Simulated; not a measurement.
One elementary step

Start structure (CH2BrF2 (charge -1), singlet), relaxed at PBE0-D4/def2-TZVPD:

F1  (0.039, -1.624, 0.575)
C2  (-0.124, -0.476, -0.148)
F3  (-0.681, -0.839, -1.343)
Br4  (0.715, 2.749, 0.857)
H5  (0.845, -0.010, -0.321)
H6  (-0.795, 0.200, 0.380)
(Å)

The step: [CH₂F₂ ([F][CH2][F]) + Br]⁻ → [CH₂BrF ([F][CH2][Br]) + F]⁻; bonds formed: C2–Br4; bonds broken: F1–C2. Basis: def2-TZVPPD and def2-QZVPPD; cores frozen in the correlated methods. Filled d shells of the heavier atoms are correlated. The def2 sets are not built for correlating such inner shells, so the correlated values are less sure here. Extrapolation: Hartree–Fock as exp(−7.88 √X), correlation as X^−2.97. Energies below are by CCSD(T) at an estimated basis limit (MP2 extrapolated from triple and quadruple zeta, plus CCSD(T) − MP2 in triple zeta).

What are the electronic barrier and the energy of the step, from the start structure to the end structure? (Judge from chemistry; the value comes from the calculation.)

The calculation gives: Barrier 1.839 eV; step energy 1.616 eV (uphill); reverse barrier, their difference, 0.224 eV. Barrier and step energy count from the start structure, the reverse barrier from the end structure.

The saddle point: One imaginary mode of 144i cm⁻¹.
```csv
pair,start (Å),saddle (Å),end (Å)
C2–Br4,3.48,2.15,1.99
F1–C2,1.37,2.24,2.62
```

Zero-point energy (harmonic, PBE0-D4): ZPE is 0.896 eV at the start and 0.825 eV at the saddle, so the barrier goes from 1.839 to 1.769 eV.

No T1 diagnostic of these runs exceeds 0.015.

Labels in which every atom is bracketed show which atoms are joined, not bond orders.

For scale, one of the runs: CCSD(T)/def2-TZVPPD, 208 basis functions, launched by `dft run in.yaml --threads 4 --pin off --events-out ev --progress --plain --max-ram 9574MiB`. Time: 88 s of wall clock on 4 CPU threads of a Oxide Virtual Turin-like; the host was shared. Peak host memory: 3.1 GiB.
